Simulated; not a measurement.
def2 core potentials replace the inner electrons of Sn.

Species: football cage [(HSn)11(vinylSn)O14(OH)6]2+, six-coordinate site (charge 2, multiplicity 1).

Problem. Give a relaxed geometry from PBE-D3(BJ)/def2-SVP.

Solution. One answer among several that fit: the end point of this relaxation, one of several conformers.
Cartesian coordinates (Å) in one orientation:
```xyz
54

Sn     2.949     0.024    -0.621
Sn     1.318     2.848    -0.201
Sn    -1.945     2.835    -0.623
Sn    -3.563     0.009    -0.149
Sn    -1.922    -2.813    -0.572
Sn     1.340    -2.802    -0.164
O      2.284     1.367     0.898
O     -0.450     2.934     0.900
O     -2.740     1.597     0.918
O     -2.721    -1.551     0.945
O     -0.421    -2.874     0.950
O      2.281    -1.293     0.917
Sn     1.683     0.055     2.506
Sn    -1.285     1.750     2.497
Sn    -1.261    -1.658     2.523
O     -0.293     0.044     1.689
O      0.616     1.658     3.496
O     -2.199     0.046     3.460
O      0.631    -1.526     3.564
O      2.122     1.586    -1.726
O     -0.177     2.905    -1.724
O     -2.899     1.323    -1.697
O     -2.889    -1.329    -1.674
O     -0.158    -2.892    -1.678
O      2.137    -1.560    -1.707
Sn     0.658     1.702    -3.301
Sn    -2.291    -0.014    -3.269
Sn     0.670    -1.709    -3.277
O     -0.315    -0.001    -2.468
O     -1.264     1.596    -4.271
O     -1.252    -1.631    -4.249
O      1.534    -0.008    -4.282
H      4.652     0.029    -0.764
H      2.164     4.329    -0.086
H     -2.801     4.306    -0.776
H     -5.265     0.000    -0.001
H     -2.767    -4.293    -0.693
H      2.194    -4.276    -0.021
H     -2.006     2.989     3.440
H     -1.965    -2.892     3.487
H      0.998     2.296     4.128
H     -2.690     0.047     4.304
H      1.083    -2.296     3.961
H      1.362     2.929    -4.273
H     -3.719    -0.028    -4.223
H      1.380    -2.949    -4.228
H     -1.623     2.201    -4.948
H     -1.611    -2.256    -4.908
H      2.250    -0.011    -4.946
C      3.462     0.070     3.690
C      3.445    -0.303     4.979
H      4.382     0.415     3.187
H      2.530    -0.641     5.494
H      4.367    -0.284     5.588
```
